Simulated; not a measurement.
```yaml
crystal:
  periodic: [false, false, false]
  atoms:
    - {symbol: C, position_ang: [-2.813108, -1.248187, -1.140416]}
    - {symbol: O, position_ang: [-2.540170, -0.179411, -0.295805]}
    - {symbol: B, position_ang: [-1.199193, -0.132014, 0.290986]}
    - {symbol: O, position_ang: [-0.867297, -1.313249, 1.091526]}
    - {symbol: C, position_ang: [-1.665250, -1.518033, 2.212529]}
    - {symbol: O, position_ang: [-1.073703, 1.063596, 1.119336]}
    - {symbol: C, position_ang: [-1.346744, 2.286664, 0.517000]}
    - {symbol: O, position_ang: [-0.221230, -0.104075, -0.877703]}
    - {symbol: C, position_ang: [1.089771, 0.042909, -0.744678]}
    - {symbol: C, position_ang: [1.874168, 0.169856, -1.925367]}
    - {symbol: C, position_ang: [3.265544, 0.332465, -1.872559]}
    - {symbol: C, position_ang: [3.901571, 0.376080, -0.627572]}
    - {symbol: F, position_ang: [5.258045, 0.535265, -0.567329]}
    - {symbol: C, position_ang: [3.163469, 0.254865, 0.555797]}
    - {symbol: C, position_ang: [1.773351, 0.088917, 0.505103]}
    - {symbol: H, position_ang: [-3.880185, -1.209196, -1.469986]}
    - {symbol: H, position_ang: [-2.177313, -1.249471, -2.063460]}
    - {symbol: H, position_ang: [-2.651245, -2.244810, -0.651669]}
    - {symbol: H, position_ang: [-2.749939, -1.653590, 1.958587]}
    - {symbol: H, position_ang: [-1.332890, -2.439344, 2.749661]}
    - {symbol: H, position_ang: [-1.621224, -0.667327, 2.939563]}
    - {symbol: H, position_ang: [-0.596786, 2.566353, -0.269972]}
    - {symbol: H, position_ang: [-1.328256, 3.097899, 1.284577]}
    - {symbol: H, position_ang: [-2.349252, 2.309511, 0.021081]}
    - {symbol: H, position_ang: [1.347367, 0.134606, -2.891360]}
    - {symbol: H, position_ang: [3.867466, 0.428226, -2.789850]}
    - {symbol: H, position_ang: [3.693710, 0.288758, 1.520833]}
    - {symbol: H, position_ang: [1.179315, -0.017265, 1.421164]}
basis:
  gaussian: {orbitals: def2-TZVPD}
total_charge: -1
magnetization: {spin_polarized: true, initial_magnetization: 2}
hamiltonian: {xc: pbe0, dispersion: d4}
scf: {omitted_lower_state_checks: [starts]}
output: {orbitals: {seedname: orbitals}}
```

```sh
$ dft run in.yaml --threads 4 --pin off --events-out ev --progress --plain --max-ram 6963MiB
```

(1) Does this run fit into the memory that it is given?

Answers

(1) No. It has 687 basis functions, and the program plans for 15 GiB where 7 GiB are given.

Run time: the PBE0-D4/def2-TZVPD single point behind this (28 atoms in its input) lasted 7 s of wall time on 4 threads of Arm Neoverse V1. The host was shared, and the program was a development build.
